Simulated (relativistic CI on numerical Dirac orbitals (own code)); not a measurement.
**Fr⁴⁵⁺: sensitivity of the levels to the model**

Base calculation: Dirac-Coulomb-Breit CI, KLI orbitals optimised for each configuration, a model potential for QED, unscaled Slater integrals.

Configurations in the expansion (outside the closed core [Ar] 3d10): 4s²4p⁶4d⁶, 4s²4p⁶4d⁵4f, 4s²4p⁵4d⁷, 4s4p⁶4d⁷, 4s²4p⁵4d⁶4f, 4s4p⁶4d⁶4f, 4s²4p⁶4d⁵5s, 4s²4p⁶4d⁴4f5s, 4s²4p⁶4d⁵5d, 4s4p⁶4d⁶5s, 4s²4p⁶4d⁵6s, 4p⁶4d⁸, 4p⁵4d⁹, 4p⁵4d⁸4f, 4s²4p⁶4d⁴5s², 4s²4p⁶4d³4f5s², 4s²4p⁵4d⁴4f5s², 4s4p⁶4d⁴4f5s². Double excitations out of closed p, d and f shells are left out; levels of such configurations are missing from the list, as are those of other unlisted configurations, and high levels can miss mixing partners.

The lowest level and the first level of each name with at least 55 % of one term (blank where a level has no safe partner in the second run):

```
         Level  Base (cm⁻¹)  Shift (cm⁻¹)
 4s²4p⁶4d⁶ ³F4            0             0
 4s²4p⁶4d⁶ ³P0       116909        -10607
 4s²4p⁶4d⁶ ⁵D3       305707         +3577
 4s²4p⁶4d⁶ ³G5       344976          -995
 4s²4p⁶4d⁶ ³H6       345321          -993
 4s²4p⁶4d⁶ ³P1       440957         -9958
 4s²4p⁶4d⁶ ³F3       449865        -11518
 4s²4p⁶4d⁶ ⁵D2       638377         +3743
 4s²4p⁶4d⁶ ⁵D0       653001         +1682
 4s²4p⁶4d⁶ ³H5       682103          -737
 4s²4p⁶4d⁶ ¹I6       696947         -2347
 4s²4p⁶4d⁶ ¹D2       878594        -21383
 4s²4p⁶4d⁶ ¹S0       956805        -28727
4s²4p⁵4d⁷ ⁵G°6      2046423        +13313
```

At this charge energies of transitions that change n are usually good to better than 1 %, and those within a shell (Δn = 0) to a few per cent.

Task: One thing was changed in a second run, which moved the levels as shown. Which?
A. Breit term removed
B. configuration mixing switched off
C. one mean potential for all configurations
D. valence Slater integrals scaled by 0.9
E. QED terms removed

Result: D. Valence Slater integrals scaled by 0.9. Scaling acts on the splittings between terms and on the mixing, and leaves the fine structure of pure LS terms nearly alone; in jj coupling it moves the levels of one term differently.

LS names give the leading component of a level, which can be under half, so a name can repeat, a term be missing and a line seem to break the LS rules.

Timing: two timed runs behind this took 10 s of wall time each, on one thread of Arm Neoverse V2. The hosts were shared with other jobs, which can slow a run.
